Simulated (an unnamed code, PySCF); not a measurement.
CH9NSi2, singlet, at the geometry of the source list, with bond 9-2 at 1.4 times its length. Base run: PySCF with CASSCF(6,5)/STO-3G.

Input for PySCF:
```python
from pyscf import gto, scf, mcscf
import numpy

mol = gto.Mole()
mol.atom = '''
    Si    1.006300   -0.487900    0.560100
    C     1.326700    1.390300    0.579300
    Si   -1.222300   -0.925000    0.073600
    N    -1.773700   -0.398900   -1.484700
    H     1.946000   -1.052100   -0.424500
    H     1.439600   -1.018900    1.860300
    H     1.098500    1.840800   -0.383600
    H     0.709800    1.884800    1.325200
    H     2.778640    1.712440    0.900040
    H    -2.146300   -0.239100    0.984300
    H    -1.526000   -2.359400    0.061900
    H    -1.390400   -0.847300   -2.302500
    H    -1.831800    0.592300   -1.657800
'''
mol.basis = 'sto-3g'
mol.charge = 0
mol.spin = 0
mol.verbose = 4
mol.build()

mf = scf.RHF(mol)
mf.kernel()
mc = mcscf.CASSCF(mf, 5, 6)
mc.fix_spin_(ss=0.0)
mc.kernel()
occ = numpy.linalg.eigvalsh(mc.fcisolver.make_rdm1(mc.ci, mc.ncas, mc.nelecas))[::-1]
ss = mc.fcisolver.spin_square(mc.ci, mc.ncas, mc.nelecas)[0]
print('natural occupations', occ.round(4), ' <S^2>', round(ss, 4))
```

Programs used: unnamed code, PySCF; a row that names a program was run with it.

Variants of this job, named by their change:

```json
[
 {"change": "base", "ΔE vs base (mEh)": "0.000", "natural occupations": "2.00 1.98 1.92 0.08 0.02", "<S^2> of the state": "0.00"},
 {"change": "start = MP2 natural orbitals", "ΔE vs base (mEh)": "-7.645", "natural occupations": "2.00 1.98 1.92 0.08 0.02", "<S^2> of the state": "0.00"},
 {"change": "fix_spin_ = off", "ΔE vs base (mEh)": "0.000", "natural occupations": "2.00 1.98 1.92 0.08 0.02", "<S^2> of the state": "0.00"},
 {"change": "code = unnamed; correction = SC-NEVPT2, all electrons", "ΔE vs base (mEh)": "-162.3", "natural occupations": "-", "<S^2> of the state": "-"},
 {"change": "orbitals = fixed (CASCI)", "ΔE vs base (mEh)": "[?]", "natural occupations": "2.00 2.00 1.99 0.01 0.01", "<S^2> of the state": "0.00"},
 {"change": "active space = 8 electrons, 8 orbitals", "ΔE vs base (mEh)": "[?]", "natural occupations": "[?]", "<S^2> of the state": "0.00"},
 {"change": "solver = newton", "ΔE vs base (mEh)": "-0.027", "natural occupations": "2.00 1.98 1.92 0.08 0.02", "<S^2> of the state": "0.00"},
 {"change": "code = unnamed", "ΔE vs base (mEh)": "-7.628", "natural occupations": "-", "<S^2> of the state": "-"},
 {"change": "active space = 2 electrons, 2 orbitals", "ΔE vs base (mEh)": "[?]", "natural occupations": "[?]", "<S^2> of the state": "0.00"},
 {"change": "conv_tol = 1e-5", "ΔE vs base (mEh)": "0.006", "natural occupations": "2.00 1.98 1.92 0.08 0.02", "<S^2> of the state": "0.00"},
 {"change": "orbitals = fixed (CASCI); correction = SC-NEVPT2", "ΔE vs base (mEh)": "-151.3", "natural occupations": "2.00 2.00 1.99 0.01 0.01", "<S^2> of the state": "0.00"}
]
```

**Question.** Fill in the missing entries.

**Answer.** 
- orbitals = fixed (CASCI), ΔE vs base (mEh): 42.413
- active space = 8 electrons, 8 orbitals, ΔE vs base (mEh): -36.742
- active space = 8 electrons, 8 orbitals, natural occupations: 1.98 1.97 1.97 1.92 0.08 0.03 0.02 0.02
- active space = 2 electrons, 2 orbitals, ΔE vs base (mEh): 40.013
- active space = 2 electrons, 2 orbitals, natural occupations: 1.98 0.02

Active orbitals are taken around the Fermi level unless the row says otherwise; CASSCF can end in different local minima, and two programs can end on different orbitals. State-averaged rows give the lowest state.

The unnamed code warned in this series: other orbitals give a lower active-space energy.
